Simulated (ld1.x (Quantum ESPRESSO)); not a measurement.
**thallium (Tl): PAW pseudisation with LDA (PZ), scalar-relativistic reference atom.**

Tl (Z = 81), PAW, made with ld1.x (Quantum ESPRESSO) 7.5 (LDA (PZ), scalar-relativistic). Core [Xe] 4f14, reference 5d10 6s2 6p1. Waves: 6s (bound): rcut 2.00, rcutus 2.45 bohr; 6s channel at 1.85 Ry: rcut 2.00, rcutus 2.45 bohr; 6p (bound): rcut 1.80, rcutus 2.50 bohr; 6p channel at 0.65 Ry: rcut 1.80, rcutus 2.50 bohr; 5d (bound): rcut 1.00, rcutus 1.15 bohr; 5d channel at 0.65 Ry: rcut 1.00, rcutus 1.15 bohr. Local part: all-electron potential smoothed inside 1.55 bohr (lloc = -1). Core correction: a·sin(br)/r model core, default radius (ld1.x builds one for every PAW set, though the input has nlcc=.false.). Augmentation charge: BESSEL, radius 0.90 bohr.

All-electron outer shells of the reference configuration (LDA (PZ), scalar-relativistic, ld1.x):

```tsv
shell	level (eV)	outermost node (bohr)	outermost maximum (bohr)
4f	-114.41	–	0.36
5p	-76.26	0.50	0.90
5d	-15.62	0.53	1.11
6s	-9.83	1.04	2.08
6p	-2.58	1.23	2.91
```

(1) Does the generator finish with these settings?

Answers

(1) No. ld1.x (Quantum ESPRESSO) 7.5 stopped with "new_paw_hamiltonian: negative rho": the spherical valence density built from the smooth waves and the augmentation charge turned negative at some radius.

Time and hardware: the run behind this lasted 0.18 s of wall time on one thread (processor not recorded).
